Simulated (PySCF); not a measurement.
How do the members of this family differ from one of them?

PySCF, wB97X-D/def2-SVPD, density fitting, gas phase; each molecule at its own GFN2-xTB geometry, one conformer. Singlet excitations by full TDDFT with frozen cores and triplets by Tamm–Dancoff TDDFT. 

Torsions of the conformers computed, which needn't be the lowest (atom-mapped SMILES):
- `[CH2:1]=[CH:2][n:3]1[cH:4][p:5][cH:6][n:7]1`: C1–C2–N3–C4 180°
- `[CH3:1][CH2:2][c:3]1[nH:4][n:5][cH:6][p:7]1`: C1–C2–C3–N4 -83°
- `[CH2:1]=[CH:2][c:3]1[nH:4][n:5][cH:6][p:7]1`: C1–C2–C3–N4 180°
- `[CH3:1][CH2:2][CH2:3][n:4]1[cH:5][p:6][cH:7][n:8]1`: C1–C2–C3–N4 -67°, C2–C3–N4–C5 97°
- `[cH:1]1[n:2][n:3]([CH:4]2[CH2:5][CH2:6]2)[cH:7][p:8]1`: N2–N3–C4–C5 119°

Reference: `c1n[nH]cp1`, with HOMO energy -8.88 eV, LUMO energy 1.11 eV, lowest singlet excitation 5.84 eV, lowest triplet excitation 3.94 eV, mean polarisability 58.4 au and dipole moment 2.40 D.

Changes against it:

```tsv
molecule	change	Δ HOMO energy (eV)	Δ LUMO energy (eV)	Δ lowest singlet excitation (eV)	Δ lowest triplet excitation (eV)	Δ mean polarisability (au)	Δ dipole moment (D)
[SiH3]n1cpcn1	H replaced by SiH3	+0.08	-0.10	-0.18	-0.07	+26.5	-0.01
C=Cc1[nH]ncp1	H replaced by vinyl	+0.59	-1.02	-1.32	-1.07	+28.2	+0.13
CCCn1cpcn1	H replaced by nPr	+0.29	+0.12	-0.15	+0.04	+36.8	+0.56
N#Cc1[nH]ncp1	H replaced by CN	-0.70	-1.69	-0.71	-0.64	+17.7	+0.37
c1nn(C2CC2)cp1	H replaced by cPr	+0.23	+0.03	-0.16	-0.01	+33.1	+0.53
Cc1[nH]ncp1	H replaced by CH3	+0.30	+0.14	-0.13	-0.06	+13.0	+0.51
```

Rows whose labels were lost:

| row | Δ HOMO energy (eV) | Δ LUMO energy (eV) | Δ lowest singlet excitation (eV) | Δ lowest triplet excitation (eV) | Δ mean polarisability (au) | Δ dipole moment (D) |
| --- | --- | --- | --- | --- | --- | --- |
| P | +0.36 | -0.70 | -0.81 | -0.40 | +29.1 | -0.36 |
| Q | -0.15 | -0.37 | -0.21 | -0.05 | +14.2 | +1.45 |
| R | +0.34 | +0.14 | -0.16 | -0.05 | +24.9 | +0.58 |

Question: Which row belongs to which of `Clc1n[nH]cp1` (H replaced by Cl), `C=Cn1cpcn1` (H replaced by vinyl) and `CCc1[nH]ncp1` (H replaced by C2H5)?

Answer: P = `C=Cn1cpcn1`, Q = `Clc1n[nH]cp1` and R = `CCc1[nH]ncp1`. P and Q are told apart most clearly by the mean polarisability (+29.1 against +14.2 au); P and R are told apart most clearly by the LUMO energy (-0.70 against +0.14 eV); Q and R are told apart most clearly by the mean polarisability (+14.2 against +24.9 au); R lies nearest to the labelled row of `c1nn(C2CC2)cp1`.

Question: Fit a straight line for the change of the lowest singlet excitation against that of the lowest triplet excitation over the labelled rows, and test it on P, Q and R.

Answer: Over the 6 labelled rows the slope is 1.06 eV/eV, the intercept -0.12 eV, r = 0.99 and the standard error 0.073 eV. P: predicted -0.55, computed -0.81 eV; Q: predicted -0.17, computed -0.21 eV; R: predicted -0.17, computed -0.16 eV. The mean miss is 0.1 eV, against 0.29 eV for guessing the labelled rows' mean: the line carries over to these rows.

Run times: 10 timed runs behind this (TDDFT wB97X-D/def2-SVPD; inputs of 8 to 17 atoms) needed 18 s to 1.8 min of wall time each (median 49 s), on one thread of various Arm Neoverse and Intel Xeon processors (where recorded). Some hosts were shared, so the times are rough.
